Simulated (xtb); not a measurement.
C₂H₇FSi₃, SMILES F[SiH2]C#C[SiH2][SiH3]. All values are semi-empirical tight-binding results from xtb (GFN2-xTB unless named), good for trends rather than for accurate numbers. Geometry: GFN2-xTB. This is a generated structure with no PubChem entry under its InChIKey; it may be hypothetical.

Optimised geometry:

```xyz
13

F      2.9973     1.3482     0.9825
Si     2.9230    -0.1349     0.3529
C      1.1520    -0.4803    -0.0299
C     -0.0084    -0.7185    -0.2843
Si    -1.8013    -1.0143    -0.6504
Si    -3.0461     0.8545    -0.1027
H      3.4242    -1.0127     1.4009
H      3.7294    -0.0694    -0.8576
H     -1.8466    -1.3773    -2.0758
H     -2.1550    -2.2223     0.1121
H     -2.9768     1.1678     1.3263
H     -2.6094     2.0456    -0.8343
H     -4.4629     0.6519    -0.4263
```
Charge 0, spin multiplicity 1.

| Item | Value |
|---|---|
| orbital gap | 3.61 eV |
| dipole moment | 1.85 D |
| zero-point energy | 42.8 kcal/mol |
| G − E(el) at 298.15 K (modified RRHO) | 19.1 kcal/mol |
| static polarisability (D4 model) | 107.9 bohr³ |
| solvation energy, GFN2-xTB/ALPB(water) | 0.2 kcal/mol |
| solvation energy, GFN2-xTB/ALPB(chcl3) | -4.3 kcal/mol |

Computed atomic charges and the Wiberg bond orders between heavy atoms:
charges (e) F1 -0.29, Si2 0.54, C3 -0.12, C4 -0.13, Si5 0.38, Si6 0.37, H7 -0.08, H8 -0.08, H9 -0.11, H10 -0.11, H11 -0.12, H12 -0.12, H13 -0.13. Bond orders F1–Si2 1.07, Si2–C3 0.94, C3–C4 2.83, C4–Si5 0.93, Si5–Si6 0.84.
